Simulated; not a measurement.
Reactions of Cl2GeH6Si2, SMILES `[SiH3][Ge]([SiH3])([Cl])[Cl]`.

Gas-phase electronic energies from the program, PBE0-D4/def2-TZVP geometries. CBS: MP2 limit from def2 TZ/QZ plus the TZ coupled-cluster correction, frozen cores. This one scheme is used for every species. DFT in def2-TZVPP. Elements past krypton have def2 core potentials. For Ge, In outer-core shells are correlated without core-valence functions, which leaves a few kJ/mol of doubt a bond. Scalar relativity is left out up to krypton. One conformer a species, not always the lowest.

```json
{"reaction": "`[SiH3][Ge]([SiH3])([Cl])[Cl]` + `CC([SiH3])Cl` → `CC([SiH3])[SiH3]` + `[SiH3][Ge]([Cl])([Cl])[Cl]`", "ωB97M-V (kJ/mol)": "-114", "PBE0-D4 (kJ/mol)": "-106", "r2SCAN-D4 (kJ/mol)": "-110", "CCSD/CBS(def2) (kJ/mol)": "-109", "CCSD(T)/CBS(def2) (kJ/mol)": "-108"}
{"reaction": "`[SiH3][Ge]([SiH3])([Cl])[Cl]` + `CC([SiH3])[SiH3]` → `[SiH3]C([SiH3])[SiH3]` + `[CH3][Ge]([SiH3])([Cl])[Cl]`", "ωB97M-V (kJ/mol)": "-50", "PBE0-D4 (kJ/mol)": "-41", "r2SCAN-D4 (kJ/mol)": "-46", "CCSD/CBS(def2) (kJ/mol)": "-49", "CCSD(T)/CBS(def2) (kJ/mol)": "-49"}
{"reaction": "`[SiH3][Ge]([SiH3])([Cl])[Cl]` + `O[SiH2][GeH2][F]` → `[OH][Ge]([SiH3])([Cl])[Cl]` + `[F][GeH2][SiH2][SiH3]`", "ωB97M-V (kJ/mol)": "54", "PBE0-D4 (kJ/mol)": "47", "r2SCAN-D4 (kJ/mol)": "48", "CCSD/CBS(def2) (kJ/mol)": "55", "CCSD(T)/CBS(def2) (kJ/mol)": "53"}
{"reaction": "`[SiH3][Ge]([SiH3])([Cl])[Cl]` + `CC(F)([SiH3])[SiH3]` → `FC([SiH3])([SiH3])[SiH3]` + `[CH3][Ge]([SiH3])([Cl])[Cl]`", "ωB97M-V (kJ/mol)": "-12", "PBE0-D4 (kJ/mol)": "-4", "r2SCAN-D4 (kJ/mol)": "-8", "CCSD/CBS(def2) (kJ/mol)": "-10", "CCSD(T)/CBS(def2) (kJ/mol)": "-10"}
{"reaction": "`[SiH3][Ge]([SiH3])([Cl])[Cl]` + `CBN(C)C` → `CBN(C)[SiH3]` + `[CH3][Ge]([SiH3])([Cl])[Cl]`", "ωB97M-V (kJ/mol)": "-82", "PBE0-D4 (kJ/mol)": "-67", "r2SCAN-D4 (kJ/mol)": "-75", "CCSD/CBS(def2) (kJ/mol)": "-83", "CCSD(T)/CBS(def2) (kJ/mol)": "-81"}
{"reaction": "`[SiH3][Ge]([SiH3])([Cl])[Cl]` + `C[O][In]([NH2])[NH2]` → `[CH3][Ge]([SiH3])([Cl])[Cl]` + `[NH2][In]([NH2])[O][SiH3]`", "ωB97M-V (kJ/mol)": "-193", "PBE0-D4 (kJ/mol)": "-176", "r2SCAN-D4 (kJ/mol)": "-186", "CCSD/CBS(def2) (kJ/mol)": "-199", "CCSD(T)/CBS(def2) (kJ/mol)": "-196"}
{"reaction": "`[SiH3][Ge]([SiH3])([Cl])[Cl]` + `O=C[SiH]([SiH3])Cl` → `O=C[SiH]([SiH3])[SiH3]` + `[SiH3][Ge]([Cl])([Cl])[Cl]`", "ωB97M-V (kJ/mol)": "34", "PBE0-D4 (kJ/mol)": "27", "r2SCAN-D4 (kJ/mol)": "27", "CCSD/CBS(def2) (kJ/mol)": "37", "CCSD(T)/CBS(def2) (kJ/mol)": "35"}
{"reaction": "`[SiH3][Ge]([SiH3])([Cl])[Cl]` + CH₄ → `[CH3][Ge]([SiH3])([Cl])[Cl]` + SiH₄", "ωB97M-V (kJ/mol)": "24", "PBE0-D4 (kJ/mol)": "33", "r2SCAN-D4 (kJ/mol)": "30", "CCSD/CBS(def2) (kJ/mol)": "24", "CCSD(T)/CBS(def2) (kJ/mol)": "25"}
{"reaction": "`[SiH3][Ge]([SiH3])([Cl])[Cl]` → `[Cl][Ge][Cl]` + `[SiH3][SiH3]`", "ωB97M-V (kJ/mol)": "81", "PBE0-D4 (kJ/mol)": "96", "r2SCAN-D4 (kJ/mol)": "93", "CCSD/CBS(def2) (kJ/mol)": "87", "CCSD(T)/CBS(def2) (kJ/mol)": "89"}
{"reaction": "`[SiH3][Ge]([SiH3])([Cl])[Cl]` + H₂ → `[SiH3][GeH]([SiH3])[Cl]` + HCl", "ωB97M-V (kJ/mol)": "61", "PBE0-D4 (kJ/mol)": "60", "r2SCAN-D4 (kJ/mol)": "65", "CCSD/CBS(def2) (kJ/mol)": "55", "CCSD(T)/CBS(def2) (kJ/mol)": "59"}
```

Largest T1 diagnostic: 0.016, for `O=C[SiH]([SiH3])[SiH3]`.

Wall-clock times of runs on species here (2 to 15 atoms): PBE0-D4/def2-TZVPP single point (24 runs), 0.05 to 7.5 s each on 2 to 4 threads, plus one NVIDIA H100 GPU for 2 of the runs; r2SCAN-D4/def2-TZVPP single point (24 runs), 0.2 to 8.5 s each on 2 to 4 threads, plus one NVIDIA H100 GPU for 2 of the runs; B97M-V/def2-TZVPP single point (18 runs), 0.15 to 17 s each on 2 to 4 threads, plus one NVIDIA H100 GPU for one of the runs; PBE0-D4/def2-TZVP relaxation (24 runs), 0.15 to 86 s each on 2 to 4 threads, plus one NVIDIA H100 GPU for 3 of the runs; CCSD(T)/def2-TZVPP single point (24 runs), 0.1 s to 12 min each on 2 to 4 threads, plus one NVIDIA H100 GPU for 3 of the runs; PBE0-D4/def2-TZVP vibrational analysis (18 runs), 0.15 s to 4 min each on 2 to 4 threads, plus one NVIDIA H100 GPU for 2 of the runs. They ran on various AMD EPYC, Arm Neoverse and Intel Xeon processors (where recorded). Some hosts and some GPUs were shared, and the program was a development build.
